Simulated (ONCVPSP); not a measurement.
## Pseudopotential generation for Ce: ONCV, PBE, non-relativistic.

ONCVPSP 4.0.1 input, shortened (lines: element, Z, core and valence counts, functional; n l f; lmax; l rc ep ncon nbas qcut; lloc lpopt rc5 dvloc0; l nproj debl; icmod fcfact rcfact), PBE, non-relativistic:

```
  Ce 58.00   11    4        4      upf
    1    0    2.00
    2    0    2.00
    2    1    6.00
    3    0    2.00
    3    1    6.00
    3    2   10.00
    4    0    2.00
    4    1    6.00
    4    2   10.00
    5    0    2.00
    5    1    6.00
    4    3    1.00
    5    2    1.00
    6    0    1.50
    6    1    0.50
    3
    0    3.40    0.00    4    7    2.30
    1    4.00    0.00    4    8    1.80
    2    2.45    0.00    4    8    3.50
    3    1.65    0.00    4    9   11.90
    4    5    1.40    2.00
    0    2    0.90
    1    2    0.80
    2    2    1.50
    3    1    1.60
    3    5.25    1.50
```

All-electron outer shells of the reference configuration (PBE, non-relativistic, ld1.x):

| shell | level (eV) | outermost node (bohr) | outermost maximum (bohr) |
| --- | --- | --- | --- |
| 5s | -37.68 | 0.79 | 1.44 |
| 5p | -23.55 | 0.82 | 1.57 |
| 4f | -9.42 | – | 0.69 |
| 5d | -4.12 | 0.92 | 2.10 |
| 6s | -3.79 | 1.90 | 3.91 |
| 6p | -1.67 | 2.18 | 4.90 |

Question: Estimate the cutoffs (Ha) at which the residual kinetic energy of the hardest occupied pseudo-wave falls to 1 and 0.1 mHa per electron.

Answer: 53 Ha and 59 Ha.

Question: Does the potential have ghost states?

Answer: Ghosts flagged at negative energy: s at -34.7 eV, p at -37.4 eV; GHOST(+) flagged for s at 25.1 eV. A true bound ghost makes a file unfit for plane-wave use.

Question: Which valence shell sets the plane-wave cutoff?

Answer: 4f: 53 Ha for 1 mHa per electron, against 6 Ha for 5d.

Its largest configuration-test error is -45 meV (4f1 5d1 6s1 6p0). 2 of 4 tests not solved or not reliable.

The ONCVPSP run behind this took 4.5 s (wall time) on one thread (processor not recorded).
